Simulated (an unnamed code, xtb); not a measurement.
# Ranking isomers of C5H9B

11 gas-phase structures of C5H9B, from a drawn sample of its isomers (lower ones may exist). Each was relaxed with GFN2-xTB:

A. `B[C@@H]1CC12CC2`, a singlet
B. `C=C1BCCC1`, a singlet
C. `BC(=C)/C=C/C`, a singlet
D. `B1CC=CCC1`, a singlet
E. `B[C@@]12CC[C@@H]1C2`, a singlet
F. `B/C=C(/C)C=C`, a singlet
G. `B/C=C\C(=C)C`, a singlet
H. `B/C(C=C)=C\C`, a singlet
I. `BCC(=C)C=C`, a singlet
J. `BC(=C)/C=C\C`, a singlet
K. `B/C=C/C(=C)C`, a singlet

Q: Make a reasoned guess at their ranking by r2SCAN-D4/def2-SVP single-point energy.

A: Calculated order at r2SCAN-D4/def2-SVP: D (0.000), B (0.165), K (0.919), F (0.999), C (1.178), H (1.235), G (1.274), I (1.351), J (1.356), E (1.455), A (1.809) eV. Less than 1 kcal/mol parts H and G; I and J, so the order within those pairs means little.

Energies above the lowest of each column, in eV; the last columns are at PBE0-D3(BJ)/def2-SVP geometries and were run for some of them only (a dash: not run or not comparable):

| structure | GFN2-xTB | HF/STO-3G | r2SCAN-D4/def2-SVP | PBE0-D3(BJ)/def2-SVP | CCSD(T)/def2-SVP + ΔMP2/def2-TZVPP |
| --- | --- | --- | --- | --- | --- |
| D | 0.000 | 0.000 | 0.000 | 0.000 | 0.000 |
| B | 0.109 | 0.115 | 0.165 | 0.193 | 0.112 |
| K | 0.798 | 2.069 | 0.919 | 1.081 | 0.762 |
| F | 0.843 | 2.183 | 0.999 | – | – |
| C | 0.962 | 2.207 | 1.178 | – | – |
| H | 0.982 | 2.295 | 1.235 | – | – |
| G | 0.896 | 2.532 | 1.274 | – | – |
| I | 1.024 | 2.541 | 1.351 | – | – |
| J | 0.973 | 2.582 | 1.356 | – | – |
| E | 0.323 | 1.346 | 1.455 | – | – |
| A | 0.803 | 2.150 | 1.809 | – | – |

Every level run on D puts it lowest or level with the lowest. Flexible structures stand in one conformer each, not always the lowest. Frequencies (GFN2-xTB) were run for B, D, K alone. ΔMP2 is the change of the MP2 energy from the smaller to the larger basis.

Over these structures GFN2-xTB departs from r2SCAN-D4/def2-SVP by 0.261 eV on average once a common shift is removed. The r2SCAN-D4/def2-SVP energy: about 3.3 s on a shared host (unnamed code).

Hardware used for the timed runs behind this: 2 threads of Intel Xeon. The machines were shared with other jobs. The unnamed code was a development build.
